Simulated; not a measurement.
Consider the cleavage of the Si–Si bond: `[SiH3][SiH2]CC=S` + `NC(Cl)=[Se]` → `[SiH3]NC(Cl)=[Se]` + `[SiH3]CC=S`.

Calculated with an electronic-structure code (gas phase, PBE0-D4/def2-TZVP geometries, no zero-point term in ΔE). CCSD(T)/CBS adds triple-zeta CCSD(T) − MP2 to the extrapolated MP2 energy (def2 sets, frozen cores). Functionals use def2-TZVPP. For Se outer-core shells are correlated without core-valence functions, which leaves a few kJ/mol of doubt a bond. Scalar relativity is left out up to krypton. Each species was taken in one conformer, which may not be the lowest.

```csv
level,ΔE (kJ/mol)
PBE-D4,-22.9
r2SCAN-D4,-34.5
B2PLYP,-47.1
SCS-MP2/def2-TZVPP,-56.0
HF/def2-QZVPP,-56.9
MP2/def2-QZVPP,-53.4
SCS-MP2/def2-QZVPP,-55.8
HF/CBS(def2),-57.1
```

Task: What does CCSD(T)/CBS give? (An estimate is asked.)

Result: Computed: -44.2 kJ/mol. The listed levels differ from it by 21.3, 9.7, -2.9, -11.8, -12.7, -9.2, -11.6, -12.9 kJ/mol.

Largest T1 diagnostic among the species: 0.016.

From PBE to PBE0 (25 % exact exchange), in def2-TZVPP and without D4, ΔE moves by −4.1 kJ/mol.

CCSD(T)/CBS has its own doubt, a few kJ/mol and more with outer-core shells, so smaller differences from it don't rank the levels.

Wall times of runs on species here (6 to 13 atoms): PBE-D4/def2-TZVPP single point (4 runs), 2.2 to 4.4 s each; CCSD(T)/def2-TZVPP single point (4 runs), 62 s to 6 min each. They ran on 2 to 4 threads of AMD EPYC 7B13 or Arm Neoverse V1. The hosts were shared with other jobs. The program was a development build.
